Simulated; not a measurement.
`S[SiH](Cl)[O][GaH2]` + `N[SiH2]S` → `N[SiH](S)[GaH2]` + `O[SiH](S)Cl`  (formal exchange of groups at a Ga–O bond)

Isolated molecules relaxed with PBE0-D4/def2-TZVP; ΔE leaves out vibrations. CCSD(T)/CBS adds triple-zeta CCSD(T) − MP2 to the extrapolated MP2 energy (def2 sets, frozen cores). DFT in def2-TZVPP. For Ga outer-core shells are correlated without core-valence functions, which leaves a few kJ/mol of doubt a bond. Scalar relativity is left out up to krypton. Each species was taken in one conformer, which may not be the lowest. Close contacts that the SMILES don't draw, and that count in the energies: Ga···S 2.70 Å in `N[SiH](S)[GaH2]`.

```
           level  ΔE (kJ/mol)
          B97M-V         71.3
          B2PLYP         83.6
            BLYP         73.1
            PBE0         58.8
CCSD(T)/def2-SVP         87.9
   HF/def2-QZVPP        122.7
   MP2/CBS(def2)         79.3
  CCSD/CBS(def2)         81.3
```

(1) What does CCSD(T)/CBS give? (Estimate.)

(2) What do rigid-rotor, harmonic-oscillator terms from PBE0-D4/def2-TZVP frequencies (298.15 K, 1 bar) make of the CCSD(T)/CBS value? (An estimate is asked.)

Largest T1 diagnostic among the species: 0.013.

## Answers

(1) Computed: +75.3 kJ/mol. The listed levels differ from it by -4.0, 8.3, -2.2, -16.5, 12.6, 47.4, 4.0, 6.0 kJ/mol.

(2) Computed: ΔZPE = +6.7 kJ/mol, ΔH = +81.2 kJ/mol, ΔS = -19 J/(mol·K), ΔG = +86.9 kJ/mol. Modes under 50 cm⁻¹ make the entropy rough.

From BLYP to BHLYP (50 % exact exchange), in def2-TZVPP and without D4, ΔE moves by +19.0 kJ/mol. At CCSD(T), def2-SVP lies +12.6 kJ/mol from the extrapolated value and def2-TZVPP +5.0 kJ/mol.

CCSD(T)/CBS has its own doubt, a few kJ/mol and more with outer-core shells, so smaller differences from it don't rank the levels.

Wall-clock times of runs on species here (7 to 10 atoms): PBE0-D4/def2-TZVPP single point (4 runs), 2.8 to 7 s each on 2 to 4 threads; PBE0-D4/def2-TZVP vibrational analysis (4 runs), 75 s to 2.6 min each on 2 to 4 threads, plus one NVIDIA H100 GPU for one of the runs. They ran on various AMD EPYC and Arm Neoverse processors. The hosts and some GPUs were shared, and the program was a development build.
